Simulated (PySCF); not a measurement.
Species: `CCC1(C(=O)Cl)CCCC1`. The columns A, B, C and D hold Mulliken, IAO, Hirshfeld and ESP-fitted charges (e) of one PBE0/pcSseg-1 density (PySCF), in a shuffled order. Coordinates in Å (GFN2-xTB); the density's dipole moment is (-0.82, -2.98, -0.69) D.

| atom | x | y | z | A | B | C | D |
| --- | --- | --- | --- | --- | --- | --- | --- |
| C1 | 2.548 | -0.444 | 0.308 | -0.253 | -0.357 | -0.422 | -0.120 |
| C2 | 1.367 | -0.455 | -0.655 | -0.123 | -0.016 | -0.243 | -0.070 |
| C3 | 0.151 | 0.322 | -0.122 | -0.701 | +0.493 | -0.021 | +0.014 |
| C4 | 0.546 | 1.744 | 0.160 | +0.406 | +0.257 | +0.367 | +0.194 |
| O5 | 0.497 | 2.346 | 1.178 | -0.291 | -0.349 | -0.348 | -0.190 |
| Cl6 | 1.126 | 2.585 | -1.298 | -0.118 | -0.168 | -0.112 | -0.042 |
| C7 | -1.010 | 0.324 | -1.155 | -0.061 | -0.248 | -0.258 | -0.072 |
| C8 | -2.074 | -0.598 | -0.564 | -0.208 | +0.097 | -0.258 | -0.068 |
| C9 | -1.950 | -0.347 | 0.934 | -0.202 | -0.305 | -0.258 | -0.069 |
| C10 | -0.439 | -0.324 | 1.152 | -0.071 | +0.052 | -0.265 | -0.073 |
| H11 | 2.275 | -0.868 | 1.271 | +0.117 | +0.060 | +0.140 | +0.041 |
| H12 | 3.367 | -1.030 | -0.102 | +0.122 | +0.114 | +0.148 | +0.046 |
| H13 | 2.903 | 0.571 | 0.471 | +0.125 | +0.099 | +0.142 | +0.034 |
| H14 | 1.053 | -1.485 | -0.841 | +0.122 | +0.024 | +0.135 | +0.042 |
| H15 | 1.678 | -0.022 | -1.607 | +0.133 | -0.002 | +0.141 | +0.026 |
| H16 | -1.418 | 1.330 | -1.259 | +0.131 | +0.066 | +0.140 | +0.030 |
| H17 | -0.669 | -0.002 | -2.136 | +0.126 | +0.015 | +0.144 | +0.041 |
| H18 | -3.068 | -0.380 | -0.952 | +0.126 | +0.019 | +0.141 | +0.043 |
| H19 | -1.836 | -1.639 | -0.786 | +0.115 | -0.011 | +0.130 | +0.037 |
| H20 | -2.381 | 0.623 | 1.185 | +0.122 | +0.090 | +0.134 | +0.039 |
| H21 | -2.443 | -1.110 | 1.534 | +0.123 | +0.079 | +0.140 | +0.043 |
| H22 | -0.161 | 0.230 | 2.046 | +0.141 | -0.017 | +0.155 | +0.035 |
| H23 | -0.067 | -1.344 | 1.247 | +0.119 | +0.008 | +0.131 | +0.040 |

Problem. Which column most likely holds the ESP-fitted charges?

Solution. B. Σ q r misses the density's dipole by 0.08 D (B), 0.53 D (C), 0.55 D (A), 1.61 D (D). Charges fitted to the outside potential are the only set here that is tied to the molecule's multipoles.

Problem. And the Hirshfeld charges?

Solution. D. The mean sizes are 0.061 e (D), 0.128 e (B), 0.176 e (A), 0.190 e (C), and Hirshfeld charges are commonly the smallest of these schemes.

As computed, A = Mulliken, B = ESP-fitted, C = IAO, D = Hirshfeld. Hydrogens on carbon: Mulliken +0.11 to +0.14, ESP-fitted -0.02 to +0.11, IAO +0.13 to +0.15, Hirshfeld +0.03 to +0.05 e.

The Hirshfeld scheme divides the density at each point in proportion to the densities of the neutral, spherically averaged free atoms. The Mulliken scheme gives each basis function's population to the atom it is centred on and halves the overlap population of two atoms between them.

Isolated species at its GFN2-xTB geometry (one conformer only).

The run behind these numbers computed NMR shieldings as well. Rough CPU time on one thread of a shared machine: about 2.5 min.

The PBE0/pcSseg-1 NMR shielding run behind this (23 atoms in its input) needed 2.6 min on one thread (processor not recorded).
